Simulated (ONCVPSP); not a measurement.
**Cd (Z = 48): ONCV pseudisation with PBE, fully relativistic reference atom.**

The input file (ONCVPSP 4.0.1):

```
# ATOM AND REFERENCE CONFIGURATION
# atsym  z   nc   nv     iexc    psfile
  Cd 48.00    7    3        4      upf
#
#   n    l    f
    1    0    2.00
    2    0    2.00
    2    1    6.00
    3    0    2.00
    3    1    6.00
    3    2   10.00
    4    0    2.00
    4    1    6.00
    4    2   10.00
    5    0    2.00
#
# PSEUDOPOTENTIAL AND OPTIMIZATION
# lmax
    2
#
#   l,   rc,      ep,       ncon, nbas, qcut
    0    1.75    0.00    4    7    4.70
    1    1.10    0.00    4    8    7.40
    2    1.65    0.00    3    7    8.90
#
# LOCAL POTENTIAL
# lloc, lpopt,  rc(5),   dvloc0
    4    5    1.05    0.00
#
# VANDERBILT-KLEINMAN-BYLANDER PROJECTORs
# l, nproj, debl
    0    2    2.40
    1    2    2.40
    2    2    0.30
#
# MODEL CORE CHARGE
# icmod, fcfact, rcfact
    3    4.50    1.55
#
# LOG DERIVATIVE ANALYSIS
# epsh1, epsh2, depsh
   -4.00    5.00    0.02
#
# OUTPUT GRID
# rlmax, drl
    6.00    0.01
#
# TEST CONFIGURATIONS
# ncnf
    4
# nvcnf
#   n    l    f
    3
    4    1    6.00
    4    2   10.00
    5    0    1.00
#
    3
    4    1    6.00
    4    2   10.00
    5    0    0.00
#
    3
    4    1    6.00
    4    2    9.00
    5    0    0.00
#
    4
    4    1    6.00
    4    2    9.00
    5    0    2.00
    5    1    1.00
#
```

Command:

```bash
oncvpspr.x < Cd.dat > Cd.out
```

The program printed (shortened: citation, most of the input echo, consistency checks and plot data are left out):

```
ONCVPSP  (Optimized Norm-Conservinng Vanderbilt PSeudopotential)
relativistic version 4.0.1

#   n    l    f        energy (Ha)
    1    0    2.00    -9.7420882D+02
    2    0    2.00    -1.4459282D+02
    2    1    6.00    -1.2753081D+02    -1.3460371D+02
    3    0    2.00    -2.6950629D+01
    3    1    6.00    -2.1685361D+01    -2.2948507D+01
    3    2   10.00    -1.4348961D+01    -1.4605626D+01
    4    0    2.00    -3.8899322D+00
    4    1    6.00    -2.3934555D+00    -2.6074515D+00
    4    2   10.00    -4.2099820D-01    -4.4659125D-01
    5    0    2.00    -2.0799832D-01

Reference configufation results
  iterations    25
  all-electron total energy (Ha)   -5.59603519D+03

Begin loop to  construct optimized pseudo wave functions
and semi-local pseudopoentials for all angular momenta

   Wellstate for l =  0  n =  7 kap= -1
     eigenvalue =   2.1920
     asymptotic potential =   2.6920
     half-point radius =  4.0698

Calculating optimized projector #   1

 for l=   0

    Fraction of norm inside rc  0.121192
    Optimizing pswf for qcut=   4.70 a_B^-1,  ecut=  11.02 Ha

optimize: ERROR ps0norm > uunorm, code will stop
```

The run stopped because the continuity conditions at rc already need more norm inside rc than the all-electron wave has, so norm conservation cannot be met.

The run took about 0.3 s on one core of a shared server CPU.
